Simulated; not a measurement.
All-electron atom: Sg4+ in [Rn] 5f14 6d2.

Calculated with a radial shooting solver on a logarithmic mesh with Libxc functionals: Dirac Kohn-Sham, PBEsol, spin-unpolarised, spherical densities, finite nucleus; open shells are shared between the two j in proportion to 2j + 1; Fermi nuclear charge, rms radius 5.97 fm (estimated from 0.836 A^(1/3) + 0.57 fm).

Energy parts (eV):
| part | energy |
|---|---|
| total | -1108404.79 |
| kinetic | 1494768.26 |
| electron-nucleus | -2985052.31 |
| Hartree | 398702.19 |
| exchange-correlation | -16822.94 |

Orbitals (lengths in bohr, moments of r in powers of bohr; r(max) is where P^2 peaks):
orbital  occ.  eigenvalue (eV)    r(max)      <r^2>
1s1/2       2        -165107.0  0.006084  0.0001706
2s1/2       2        -32702.91   0.03846   0.002447
2p1/2       2        -31775.01   0.02596   0.001614
2p3/2       4        -23808.41   0.03693   0.002764
3s1/2       2        -8646.424    0.1098    0.01602
3p1/2       2        -8201.944    0.1004    0.01410
3p3/2       4        -6300.356    0.1218    0.02008
3d3/2       4        -5602.456   0.09254    0.01479
3d5/2       6        -5255.663   0.09793    0.01634
4s1/2       2        -2413.321    0.2432    0.07241
4p1/2       2        -2200.614    0.2377    0.07075
4p3/2       4        -1671.052    0.2775    0.09549
4d3/2       4        -1337.611    0.2636    0.09166
4d5/2       6        -1247.330    0.2742    0.09893
4f5/2       6        -808.1822    0.2262    0.08678
4f7/2       8        -782.2733    0.2307    0.09004
5s1/2       2        -615.6060    0.4888     0.2873
5p1/2       2        -523.9024    0.4956     0.3016
5p3/2       4        -379.2332    0.5726     0.4068
5d3/2       4        -245.3473    0.5984     0.4750
5d5/2       6        -224.3293    0.6214     0.5156
5f5/2       6         -71.9757    0.6976     0.8503
5f7/2       8         -68.2502    0.7122     0.8978
6s1/2       2        -130.5029     1.001      1.302
6p1/2       2        -100.5966     1.066      1.541
6p3/2       4         -74.7843     1.269      2.222
6d3/2     0.8         -41.4110     1.576      3.797
6d5/2     1.2         -39.2649     1.655      4.165

The highest occupied level is 6d5/2 at -39.265 eV. The electron density at the nucleus is 2.049e+07 e/bohr^3.

The calculation behind this took 0.16 s on one thread (processor not recorded).
